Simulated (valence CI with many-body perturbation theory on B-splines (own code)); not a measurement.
**Sg III: electric-dipole lines**

Computed by configuration interaction combined with many-body perturbation theory (CI+MBPT): four valence electrons over a frozen Dirac-Fock core [Rn] 5f14, radial functions for each j: 7 s, 7 p, 8 d, 6 f, 4 g, 1 h, with the one-electron correlation potential Σ1 (screened to all orders), the two-electron term Σ2, the three-electron term Σ3, Breit, model QED; selected single and double excitations, second order for the rest, scaled by the run's own slope (own B-spline code, finite nucleus).

No measured spectrum was set against this ion. As an estimate, terms of the open shell hold to 2 to 4 % of their energy, and close levels can change places; different configurations can be misplaced against each other by 1,000 to 8,000 cm⁻¹. Among the levels kept, up to 410 cm⁻¹ of a level comes from second order outside the variational space, and about a tenth of that is noise between levels of different J, which matters for small intervals.

Lines 351 to 400 of 564 in falling wavelength, among levels below 99276 cm⁻¹, chosen from the strongest by gf and those to the six lowest levels. Wavelengths and rates use the calculated energies, so an error of 2000 cm⁻¹ moves a line at 143.3 nm by 2.9 % and its rate by three times that or more. Electric multipoles are in the length gauge, E1 and E2 with the static RPA response of the core. Weak lines are less certain than strong ones. Lines between different terms over intervals too small for the method are left out, as are lines whose strength nearly cancels. Where a level lies close to another of its J and parity, the split of strength between their lines is uncertain. The highest levels of a list are the least certain.

Levels are named by their leading jj configuration (3d3/2^4 stands for four electrons in 3d with j = 3/2), which in mixed levels can hold well under half, so a name can repeat and another be missing. Letters in brackets count levels of one name in rising energy.

| λ vac (nm) | Upper | Lower | A (s⁻¹) | S (a.u.) with core polarisation | S without |
| --- | --- | --- | --- | --- | --- |
| 143.3 | (6d3/2 6d5/2 7s 7p1/2) J=2 [d] | (6d3/2^2 7s^2) J=2 | 4.23e+07 | 3.07e-01 | 4.07e-01 |
| 142.7 | (6d3/2 6d5/2^2 7p1/2) J=3 [c] | (6d3/2^2 6d5/2 7s) J=3 [b] | 2.40e+08 | 2.41e+00 | 2.93e+00 |
| 142.7 | (6d3/2^2 6d5/2 7p3/2) J=3 [a] | (6d3/2^2 6d5/2 7s) J=2 [b] | 6.69e+07 | 6.71e-01 | 7.80e-01 |
| 142.4 | (6d3/2 6d5/2 7s 7p3/2) J=4 [c] | (6d3/2 6d5/2^2 7s) J=5 [a] | 1.31e+08 | 1.67e+00 | 2.04e+00 |
| 142.3 | (6d3/2 6d5/2 7s 7p1/2) J=2 [c] | (6d3/2^3 7s) J=1 | 1.46e+08 | 1.04e+00 | 1.26e+00 |
| 142.1 | (6d3/2^2 6d5/2 7p3/2) J=4 [a] | (6d3/2^2 6d5/2 7s) J=5 | 5.76e+07 | 7.35e-01 | 9.12e-01 |
| 142.1 | (6d3/2 6d5/2 7s 7p3/2) J=1 [b] | (6d3/2^2 6d5/2^2) J=2 [b] | 3.41e+08 | 1.45e+00 | 1.74e+00 |
| 141.5 | (6d3/2 6d5/2 7s 7p3/2) J=3 [f] | (6d3/2^2 6d5/2^2) J=3 [a] | 1.05e+08 | 1.03e+00 | 1.27e+00 |
| 141.3 | (6d3/2^2 7s 7p3/2) J=1 | (6d3/2^3 7s) J=1 | 1.03e+08 | 4.29e-01 | 5.29e-01 |
| 141.3 | (6d5/2^2 7s 7p3/2) J=3 | (6d3/2^3 6d5/2) J=4 | 1.27e+08 | 1.23e+00 | 1.49e+00 |
| 140.9 | (6d3/2^2 6d5/2 7p3/2) J=4 [b] | (6d3/2^2 6d5/2 7s) J=4 [b] | 7.79e+07 | 9.68e-01 | 1.14e+00 |
| 140.8 | (6d3/2^2 6d5/2 7p3/2) J=4 [d] | (6d3/2 6d5/2^2 7s) J=4 [a] | 1.29e+08 | 1.60e+00 | 2.02e+00 |
| 140.8 | (6d3/2 6d5/2 7s 7p3/2) J=2 [a] | (6d3/2^2 6d5/2 7s) J=2 [b] | 1.76e+08 | 1.22e+00 | 1.47e+00 |
| 140.4 | (6d3/2^2 6d5/2 7p1/2) J=3 [c] | (6d3/2^2 6d5/2 7s) J=3 [a] | 5.45e+07 | 5.21e-01 | 6.68e-01 |
| 140.3 | (6d3/2^2 6d5/2 7p3/2) J=4 [c] | (6d3/2^2 6d5/2 7s) J=4 [b] | 7.40e+07 | 9.07e-01 | 1.06e+00 |
| 140.1 | (6d3/2 6d5/2^2 7p1/2) J=2 [b] | (6d3/2^2 6d5/2 7s) J=3 [a] | 9.15e+07 | 6.20e-01 | 7.60e-01 |
| 140.0 | (6d3/2^2 6d5/2 7p3/2) J=4 [e] | (6d3/2 6d5/2^2 7s) J=3 [a] | 6.08e+07 | 7.42e-01 | 9.07e-01 |
| 140.0 | (6d3/2 6d5/2^2 7p3/2) J=5 | (6d3/2 6d5/2^2 7s) J=5 [a] | 1.29e+08 | 1.91e+00 | 2.40e+00 |
| 139.7 | (6d3/2 6d5/2 7s 7p3/2) J=3 [c] | (6d3/2^2 6d5/2 7s) J=3 [b] | 2.47e+08 | 2.32e+00 | 2.88e+00 |
| 139.7 | (6d3/2 6d5/2 7s 7p3/2) J=3 [a] | (6d3/2 6d5/2 7s^2) J=3 | 1.60e+08 | 1.51e+00 | 1.88e+00 |
| 139.3 | (6d5/2^2 7s 7p1/2) J=2 | (6d3/2^2 7s^2) J=2 | 3.79e+07 | 2.52e-01 | 3.39e-01 |
| 138.9 | (6d3/2^2 6d5/2 7p3/2) J=3 [b] | (6d3/2^2 6d5/2 7s) J=2 [b] | 2.89e+08 | 2.68e+00 | 3.21e+00 |
| 138.9 | (6d3/2 6d5/2 7s 7p1/2) J=1 [b] | (6d3/2^3 7s) J=1 | 7.26e+07 | 2.88e-01 | 3.61e-01 |
| 138.7 | (6d3/2 6d5/2^2 7p1/2) J=1 [c] | (6d3/2^2 6d5/2 7s) J=1 [b] | 2.62e+08 | 1.03e+00 | 1.23e+00 |
| 138.7 | (6d3/2 6d5/2^2 7p1/2) J=0 [a] | (6d3/2^3 7s) J=1 | 3.80e+08 | 5.00e-01 | 6.11e-01 |
| 138.6 | (6d3/2^2 6d5/2 7p3/2) J=5 [a] | (6d3/2 6d5/2 7s^2) J=4 | 1.34e+08 | 1.95e+00 | 2.36e+00 |
| 138.6 | (6d3/2 6d5/2 7s 7p3/2) J=6 | (6d3/2^2 6d5/2 7s) J=5 | 2.72e+08 | 4.65e+00 | 5.56e+00 |
| 138.5 | (6d3/2^2 6d5/2 7p3/2) J=4 [b] | (6d3/2^2 6d5/2 7s) J=3 [b] | 9.35e+07 | 1.10e+00 | 1.30e+00 |
| 138.3 | (6d5/2^3 7p1/2) J=5 | (6d3/2 6d5/2^2 7s) J=4 [a] | 2.59e+08 | 3.71e+00 | 4.59e+00 |
| 138.2 | (6d3/2^2 6d5/2 7p3/2) J=5 [b] | (6d3/2^2 6d5/2 7s) J=4 [b] | 1.16e+08 | 1.66e+00 | 1.95e+00 |
| 138.2 | (6d3/2^2 6d5/2 7p1/2) J=1 [b] | (6d3/2^4) J=0 [a] | 4.17e+07 | 1.63e-01 | 2.13e-01 |
| 138.2 | (6d3/2 6d5/2 7s 7p1/2) J=1 [c] | (6d3/2^2 7s^2) J=2 | 4.69e+07 | 1.83e-01 | 2.34e-01 |
| 138.1 | (6d3/2^2 7s 7p3/2) J=3 [a] | (6d3/2^3 7s) J=2 | 4.13e+08 | 3.76e+00 | 4.50e+00 |
| 138.0 | (6d3/2^2 6d5/2 7p3/2) J=1 [d] | (6d3/2^2 6d5/2^2) J=0 [a] | 6.25e+08 | 2.44e+00 | 2.97e+00 |
| 137.9 | (6d3/2 6d5/2^2 7p1/2) J=4 [d] | (6d3/2 6d5/2^2 7s) J=4 [a] | 7.82e+07 | 9.12e-01 | 1.14e+00 |
| 137.9 | (6d3/2^2 6d5/2 7p3/2) J=2 [a] | (6d3/2^2 6d5/2 7s) J=3 [a] | 8.23e+07 | 5.33e-01 | 6.51e-01 |
| 137.8 | (6d3/2 6d5/2^2 7p1/2) J=4 [c] | (6d3/2^2 6d5/2 7s) J=3 [a] | 4.88e+07 | 5.67e-01 | 7.03e-01 |
| 137.7 | (6d3/2 6d5/2 7s 7p3/2) J=4 [d] | (6d3/2 6d5/2^2 7s) J=5 [a] | 7.28e+07 | 8.44e-01 | 1.00e+00 |
| 137.6 | (6d3/2^2 6d5/2 7p3/2) J=4 [d] | (6d3/2^2 6d5/2 7s) J=4 [b] | 1.58e+08 | 1.83e+00 | 2.23e+00 |
| 137.4 | (6d3/2^2 6d5/2 7p3/2) J=4 [a] | (6d3/2 6d5/2 7s^2) J=3 | 8.77e+07 | 1.01e+00 | 1.20e+00 |
| 136.9 | (6d3/2^3 7p3/2) J=2 | (6d3/2^2 7s^2) J=2 | 1.00e+08 | 6.36e-01 | 7.82e-01 |
| 136.8 | (6d3/2 6d5/2 7s 7p3/2) J=4 [c] | (6d3/2 6d5/2^2 7s) J=3 [a] | 1.43e+08 | 1.62e+00 | 1.97e+00 |
| 136.7 | (6d3/2 6d5/2 7s 7p3/2) J=3 [h] | (6d3/2^3 6d5/2) J=4 | 1.92e+08 | 1.70e+00 | 1.96e+00 |
| 136.7 | (6d3/2^3 7p3/2) J=1 | (6d3/2^2 7s^2) J=2 | 9.54e+07 | 3.61e-01 | 4.27e-01 |
| 136.5 | (6d3/2 6d5/2 7s 7p3/2) J=3 [e] | (6d3/2^2 6d5/2 7s) J=3 [b] | 2.54e+08 | 2.23e+00 | 2.69e+00 |
| 136.4 | (6d3/2^2 6d5/2 7p3/2) J=4 [e] | (6d3/2^2 6d5/2 7s) J=4 [b] | 5.48e+08 | 6.17e+00 | 7.45e+00 |
| 136.1 | (6d3/2^2 6d5/2 7p3/2) J=4 [a] | (6d3/2^2 6d5/2 7s) J=4 [a] | 3.19e+08 | 3.57e+00 | 4.40e+00 |
| 135.9 | (6d3/2 6d5/2 7s 7p3/2) J=2 [b] | (6d3/2^2 6d5/2^2) J=2 [a] | 1.34e+08 | 8.29e-01 | 9.89e-01 |
| 135.7 | (6d3/2 6d5/2^2 7p1/2) J=5 [b] | (6d3/2^2 6d5/2 7s) J=4 [a] | 2.57e+08 | 3.49e+00 | 4.23e+00 |
| 135.6 | (6d3/2 6d5/2 7s 7p1/2) J=2 [d] | (6d3/2^3 7s) J=1 | 3.18e+07 | 1.96e-01 | 2.33e-01 |

Run time: the run behind this took 5.1 min of wall time on one thread of Intel Xeon at 2.3 GHz. The host was shared with other jobs.
